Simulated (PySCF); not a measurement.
## Po⁺: ionisation energy

Po⁺ [Xe] 4f14 5d10 6s2 6p3 [6p1/2^2 6p3/2^1, M_J = 3/2] → Po²⁺ [Xe] 4f14 5d10 6s2 6p2 [6p1/2^2, M_J = 0], as a difference of total energies. Calculation: PySCF 2.14, in x2c-QZVPPall-2c (16s16p12d7f1g, 182 functions); the two-component X2C-1e Hamiltonian. Correlated levels: [Kr] 4d10 4f14 frozen; the 56 highest virtual spinors dropped. "Screened" scales the spin-orbit matrix elements by Boettger's factors to mimic the two-electron term; Breit and QED terms are absent.

```
                    method  ionisation energy (eV)
           GHF (spin-free)                  17.500
          GMP2 (spin-free)                  18.047
 GHF (screened spin-orbit)                  15.698
GMP2 (screened spin-orbit)                  16.163
```

Problem. How much does correlation contribute at GMP2 (screened spin-orbit)?

Solution. 16.163 − (15.698) = 0.465 eV, measured against GHF (screened spin-orbit).

The spin-free rows relax to the high-spin LS determinant and lack the spin-orbit shift.

The labels give the starting determinants; with spin-orbit coupling the two ends relaxed to ⟨J²⟩ = 3.78, ⟨L²⟩ = 1.12, ⟨S²⟩ = 2.93 and ⟨J²⟩ = 0.00, ⟨L²⟩ = 1.53, ⟨S²⟩ = 1.53.

For comparison: 19.3 ± 1.7 eV (semi-empirical (NIST evaluation); NIST Atomic Spectra Database, ionization energies).
